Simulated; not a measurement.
Results of a calculation; reference values are marked as such.
The krypton ion Kr2+, configuration [Ar] 3d10 4s2 4p4.

Code: a radial shooting solver on a logarithmic mesh with Libxc functionals. Model: scalar-relativistic Kohn-Sham, PBE, spin-polarised, spherical densities, point nucleus; open shells are filled with parallel spins first.

Energy parts (Ry):
total: -5577.70467
kinetic: 5705.50441
electron-nucleus: -13391.85796
Hartree: 2300.11789
exchange-correlation: -191.46901

Orbitals (lengths in bohr, moments of r in powers of bohr; <r^-3> diverges for s and p1/2):
orbital	occ.	eigenvalue (Ry)	<r^-3>
1s up	1	-1042.548	-
1s down	1	-1042.535	-
2s up	1	-138.9205	-
2s down	1	-138.9136	-
2p up	3	-123.0494	1495
2p down	3	-123.0375	1495
3s up	1	-21.27397	-
3s down	1	-21.25816	-
3p up	3	-16.21926	222.0
3p down	3	-16.20144	222.0
3d up	5	-7.85520	26.94
3d down	5	-7.83334	27.01
4s up	1	-3.45160	-
4s down	1	-3.29962	-
4p up	3	-2.34082	22.66
4p down	1	-2.19027	22.53
4d up	0	-0.93463	1.282
4d down	0	-0.83502	1.091
5s up	0	-0.94309	-
5s down	0	-0.89635	-

The highest occupied level is 4p down at -29.800 eV. For comparison, the ionisation energy in NIST's Atomic Spectra Database is 35.84 eV (measured). In exact Kohn-Sham theory the highest level is minus the ionisation energy, but local and semilocal functionals leave it too shallow, through self-interaction and a potential that decays too fast; potentials with the right tail come closer. Summed over all electrons, <r^2> = 25.66 bohr^2, which gives a Langevin (diamagnetic) susceptibility term of -20.3 x 10^-6 cm^3/mol. The density falls to 0.001 e/bohr^3 at r = 3.47 bohr.

Run time: the calculation behind this took 0.2 s of wall time on one thread (processor not recorded).
